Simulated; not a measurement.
Cn, 112 electrons, occupied as [Hg] 5f14 6p5.75 6d10 7s2 7d0.25 (fractional occupations, a model configuration).

Method: Dirac Kohn-Sham, LDA (Slater exchange, Perdew-Wang correlation), spin-unpolarised, spherical densities, point nucleus; open shells fill j = l - 1/2 first; computed with a radial shooting solver on a logarithmic mesh with Libxc functionals.

Energy parts (Ry):
| part | energy |
|---|---|
| total | -95000.5930 |
| kinetic | 139108.2965 |
| electron-nucleus | -266556.0983 |
| Hartree | 33812.4090 |
| exchange-correlation | -1365.2002 |

Orbitals (lengths in bohr, moments of r in powers of bohr; r(90%) holds 90 % of the orbital's charge):
orbital,occ.,eigenvalue (Ry),r(90%),<r>,small-component weight
1s1/2,2,-14172.21,0.0186,0.009725,2.09e-01
2s1/2,2,-2880.309,0.0648,0.03998,5.16e-02
2p1/2,2,-2789.064,0.0548,0.03116,5.17e-02
2p3/2,4,-1988.232,0.0728,0.04462,3.88e-02
3s1/2,2,-770.4988,0.158,0.1062,1.80e-02
3p1/2,2,-730.3014,0.151,0.09852,1.80e-02
3p3/2,4,-536.6118,0.184,0.1225,1.42e-02
3d3/2,4,-480.5335,0.163,0.1044,1.41e-02
3d5/2,6,-447.6624,0.171,0.1109,1.33e-02
4s1/2,2,-219.5916,0.328,0.2283,7.03e-03
4p1/2,2,-200.7812,0.326,0.2244,6.91e-03
4p3/2,4,-145.6192,0.387,0.2684,5.43e-03
4d3/2,4,-118.3918,0.383,0.2597,5.20e-03
4d5/2,6,-109.5514,0.399,0.2713,4.90e-03
4f5/2,6,-73.78741,0.381,0.2505,4.55e-03
4f7/2,8,-71.18771,0.389,0.2559,4.42e-03
5s1/2,2,-56.81589,0.636,0.4516,2.67e-03
5p1/2,2,-48.58639,0.653,0.4602,2.54e-03
5p3/2,4,-32.74145,0.774,0.5469,1.94e-03
5d3/2,4,-21.35457,0.834,0.5784,1.70e-03
5d5/2,6,-19.13217,0.871,0.6043,1.58e-03
5f5/2,6,-5.72854,1.06,0.7033,1.14e-03
5f7/2,8,-5.26359,1.09,0.7204,1.10e-03
6s1/2,2,-10.25008,1.30,0.9252,7.88e-04
6p1/2,2,-7.33758,1.41,0.9911,6.86e-04
6p3/2,3.75,-4.06279,1.76,1.229,4.53e-04
6d3/2,4,-0.93443,2.49,1.646,2.52e-04
6d5/2,6,-0.69303,2.75,1.795,2.12e-04
6f5/2,0,-0.00910,39.0,28.76,3.09e-07
6f7/2,0,-0.00910,39.0,28.76,3.09e-07
7s1/2,2,-0.86047,3.51,2.397,1.13e-04
7p1/2,0,-0.33425,4.70,3.099,6.30e-05
7p3/2,0,-0.13247,6.98,4.494,2.75e-05
7d3/2,0.25,-0.02047,32.8,23.73,2.86e-07
7d5/2,0,-0.02046,32.9,23.75,2.89e-07

The highest occupied level is 7d3/2 at -0.279 eV. The configuration is held as typed, so some empty levels lie below it. The density falls to 0.001 e/bohr^3 at r = 4.22 bohr. Summed over all electrons, <r^2> = 229.0 bohr^2, which gives a Langevin (diamagnetic) susceptibility term of -181 x 10^-6 cm^3/mol.

Timing: the calculation behind this took 0.41 s of wall time on one thread of Arm Neoverse N1. The host was shared with other jobs, which can slow a run.
